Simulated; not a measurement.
Cn: binding per atom (eV) at several levels, gas phase, relaxed structures. Clusters are the lowest isomers that short searches found in that spin, judged at the geometry's level. Binding counts from free atoms in the multiplicity of their measured ground term, without zero-point energy. Singlets are spin-restricted. A dash marks a value that wasn't run or was left out as unsound. The structures are stationary points that may keep the symmetry of their start. Correlated methods freeze inner cores and use unrestricted references for open shells. Remarks come from the PBE and PBE0 runs and from stability tests at other levels; not every state was tested.

```json
{"species": "C3", "state": "singlet", "geometry": "r2SCAN-D4/def2-TZVP", "PBE-D4/def2-TZVP": "4.98", "revPBE-D4/def2-TZVP": "4.81", "r2SCAN-D4/def2-TZVP": "4.62", "PBE0-D4/def2-SVP": "4.72", "PBE0-D4/def2-TZVPD": "4.68", "MP2/def2-TZVP": "4.67"}
{"species": "C5", "state": "singlet", "geometry": "PBE-D4/def2-SVP", "PBE-D4/def2-TZVP": "5.76", "revPBE-D4/def2-TZVP": "5.56", "r2SCAN-D4/def2-TZVP": "5.39", "PBE0-D4/def2-SVP": "5.50", "PBE0-D4/def2-TZVPD": "5.42", "MP2/def2-TZVP": "5.39"}
{"species": "C6", "state": "singlet", "geometry": "PBE0-D4/def2-SVP", "PBE-D4/def2-TZVP": "5.89", "revPBE-D4/def2-TZVP": "5.66", "r2SCAN-D4/def2-TZVP": "5.51", "PBE0-D4/def2-SVP": "5.68", "PBE0-D4/def2-TZVPD": "5.58", "MP2/def2-TZVP": "5.50"}
```

(1) Estimate the rows for C10 (singlet, PBE-D4/def2-SVP geometry).

(1) 
```csv
species,state,geometry,PBE-D4/def2-TZVP,revPBE-D4/def2-TZVP,r2SCAN-D4/def2-TZVP,PBE0-D4/def2-SVP,PBE0-D4/def2-TZVPD,MP2/def2-TZVP,remarks
C10,singlet,PBE-D4/def2-SVP,6.56,–,6.17,6.33,6.21,6.13,restricted SCF unstable in HF
```

Cost: 55 timed runs behind this (inputs of 3 to 10 atoms) took 0.15 s to 2.2 min of wall time each (median 2.6 s), on 2 to 4 threads of Arm Neoverse V1 or Arm Neoverse V2. Among them: PBE0-D4/def2-SVP single point (4 runs, 3 to 10 atoms), 0.15 to 2.4 s each on 2 to 4 threads; PBE0-D4/def2-SVP relaxation (6 atoms), 24 s on 2 threads. The times give a sense of scale, and aren't a controlled comparison. The hosts were shared, so the times are rough. The program was a development build.
